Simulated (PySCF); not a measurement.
[Hf(HCN)6]4+ at several levels of theory

Computed with PySCF 2.14.0 (density fitting, no spin-orbit coupling) at the geometry relaxed with BP86:

```xyz
19
[Hf(HCN)6]4+ (singlet)
Hf    0.0000    0.0000    0.0000
N     0.0000    0.0000    2.2379
C     0.0000    0.0000    3.4087
H     0.0000    0.0000    4.5218
N     0.0000    0.0000   -2.2379
C     0.0000    0.0000   -3.4087
H     0.0000    0.0000   -4.5218
N     2.2379    0.0000    0.0000
C     3.4087    0.0000    0.0000
H     4.5218    0.0000    0.0000
N     0.0000    2.2379    0.0000
C     0.0000    3.4087    0.0000
H     0.0000    4.5218    0.0000
N    -2.2379    0.0000    0.0000
C    -3.4087    0.0000    0.0000
H    -4.5218    0.0000    0.0000
N     0.0000   -2.2379    0.0000
C     0.0000   -3.4087    0.0000
H     0.0000   -4.5218    0.0000
```

```tsv
level	basis	state	HOMO (eV)	gap (eV)	charge on Hf1 (e)	dipole about the centre of mass (D)	largest force component (eV/Å)
BP86	Hf def2-SVP with ECP60, N def2-SVP, C def2-SVP, H def2-SVP	singlet	-24.59	4.72	1.80	0.00	0.01
CAM-B3LYP	the same	singlet	-27.24	9.50	1.94	0.00	1.97
PBE0	the same	singlet	-25.86	6.99	2.05	0.00	1.50
TPSS	the same	singlet	-24.51	4.92	1.93	0.00	0.45
BP86	Hf def2-TZVP with ECP60, N def2-TZVP, C def2-TZVP, H def2-TZVP	singlet	-24.52	4.74	1.30	0.00	1.05
```

Charges are Mulliken's, which hang on the basis. The relaxation used the grid (50, 194), these runs (75, 302) or, all-electron (x2c bases, spin-free X2C Hamiltonian), (99, 590).

What does BLYP with Hf def2-SVP with ECP60, N def2-SVP, C def2-SVP, H def2-SVP give here?

state singlet, HOMO (eV) -24.32, gap (eV) 4.70, charge on Hf1 (e) 1.73, dipole about the centre of mass (D) 0.00, largest force component (eV/Å) 0.19. Time: 18 s on 4 threads of Intel(R) Xeon(R) 6975P-C (Granite Rapids) (shared host), from an already converged density.

In the first row's basis the gap widens with exact exchange: 4.7 to 4.9 eV for BLYP, BP86, TPSS (none); 7.0 eV for PBE0 (a fixed share); 9.5 eV for CAM-B3LYP (rising or full at long range).
